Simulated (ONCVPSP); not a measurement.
# Am: variants of one ONCV potential

Base potential:

- Element: Am
- Generator: ONCVPSP 4.0.1
- Type: optimised norm-conserving Vanderbilt (ONCV)
- Functional: PBE
- Relativity: scalar-relativistic
- Frozen core: [Xe] 4f14 5d10
- Valence charge: 17
- Reference configuration: 5f7 6s2 6p6 7s1.5 (charge +0.5)
- Partial waves: 6s+7s: rc 2.45 bohr, ncon 4, nbas 7, qcut 5.5 1/bohr, 2 projectors; 6p: rc 1.65 bohr, ncon 3, nbas 7, qcut 4.6 1/bohr, 1 projector; d scattering state at 0.08 Ha: rc 2.25 bohr, ncon 4, nbas 7, qcut 4.2 1/bohr, 2 projectors, debl 3.8 Ha; 5f: rc 1.65 bohr, ncon 5, nbas 10, qcut 12.2 1/bohr, 2 projectors, debl 0.8 Ha
- Local potential: polynomial inside 1.15 bohr (lpopt 5, dvloc0 0 Ha)
- Core correction: Teter function, fcfact 1.75, rcfact 1.2

In the d channel the program set the typed energies aside and used 0.050, 3.850 Ha.

All-electron outer shells of the reference configuration (PBE, scalar-relativistic, ld1.x):

| shell | level (eV) | outermost node (bohr) | outermost maximum (bohr) |
| --- | --- | --- | --- |
| 6s | -53.85 | 0.73 | 1.26 |
| 6p | -25.89 | 0.83 | 1.52 |
| 7s | -6.37 | 1.65 | 3.35 |
| 5f | -5.53 | 0.41 | 0.96 |

Cutoffs, loose and tight: the cutoffs (Ha) at which the residual kinetic energy of the hardest occupied pseudo-wave falls to 1 and 0.1 mHa per electron. They do not see the model core or the augmentation charge, which bear on the density cutoff. Test errors are all-electron minus pseudo excitation energies from the reference, over the configurations 5f7 6s2 6p6 7s2; 5f7 6s2 6p6 7s1; 5f7 6s2 6p6 7s0; 5f7 6s2 6p6 7s0 7p1. A dash means not determined; rows that change the core or the reference have their own tests. The largest error is taken over the tests solved by every variant that gives reliable tests at all: 5f7 6s2 6p6 7s0; 5f7 6s2 6p6 7s1; 5f7 6s2 6p6 7s2.

A true bound ghost makes a file unfit for plane-wave use even where its test errors are small: the radial tests pick states by their node count and pass the ghost by.

```tsv
change	outcome	cutoff, loose	cutoff, tight	bound ghosts	GHOST(+) flags above zero	largest test error (meV)
base	generated, projector energies reset by the program	51 Ha	73 Ha	s, p	d	-10
core [Xe] 4f14 5d10 6s2, valence charge 15; reference 5f7 6p6 7s2; waves now 7s: rc 3.65 bohr, ncon 5, nbas 9, qcut 1.8 1/bohr, 2 projectors, debl 1.4 Ha; 6p: rc 2.20 bohr, ncon 4, nbas 7, qcut 7.8 1/bohr, 3 projectors, debl 4 Ha; d scattering state at 0.32 Ha: rc 3.45 bohr, ncon 3, nbas 8, qcut 2.8 1/bohr, 2 projectors, debl 3.4 Ha; 5f: rc 1.15 bohr, ncon 3, nbas 6, qcut 10.7 1/bohr, 3 projectors, debl 2.2 Ha; local potential polynomial inside 0.80 bohr (lpopt 1, dvloc0 0 Ha)	generated, projector energies reset by the program	55 Ha	117 Ha	s, p, d	s, d	-24 over the solved tests; 1 of 4 tests not solved or not reliable
s: qcut 4.7; p: qcut 3.9; d: qcut 3.6; f: qcut 10.3	generated, projector energies reset by the program	54 Ha	86 Ha	s, p	d	-10
all radii but the core radius scaled by about 0.80 (s 1.94, p 1.32, d 1.80, f 1.32 bohr); local potential polynomial inside 0.92 bohr (lpopt 5, dvloc0 0 Ha)	generated, projector energies reset by the program	60 Ha	95 Ha	s, p	s, d	-11
reference 5f6 6s2 6p6 6d1 7s2; wave d scattering state at 0.08 Ha: rc 2.25 bohr, ncon 4, nbas 7, qcut 4.2 1/bohr, 2 projectors, debl 3.8 Ha becomes 6d: rc 2.25 bohr, ncon 4, nbas 7, qcut 4.2 1/bohr, 2 projectors, debl 3.8 Ha	generated	52 Ha	75 Ha	s, p	d	-82
s: nbas 8	generated, projector energies reset by the program	51 Ha	73 Ha	s, p	d	-10
core correction Teter function, fcfact 4.3, rcfact 1.2	generated, projector energies reset by the program	51 Ha	73 Ha	s, p	d	-10
f: nproj 3	generated, projector energies reset by the program	51 Ha	73 Ha	s, p	d	-10.0
s: rc 3	generated, projector energies reset by the program	51 Ha	73 Ha	s, p	d	-10
local potential polynomial inside 1.35 bohr (lpopt 2, dvloc0 0 Ha)	generated, projector energies reset by the program	51 Ha	73 Ha	none	s	-10
local potential polynomial inside 1.15 bohr (lpopt 5, dvloc0 3 Ha)	generated, projector energies reset by the program	51 Ha	73 Ha	s, p	d	-10
core correction Teter function, fcfact 1.75, rcfact 1.88	generated, projector energies reset by the program	51 Ha	73 Ha	s, p	d	-37
d: rc 2.66	generated, projector energies reset by the program	51 Ha	73 Ha	s, p	d	-10
```

Cost: 13 timed runs behind this needed 5.5 to 6.5 s of wall time each (median 5.6 s), on one thread (processor not recorded).
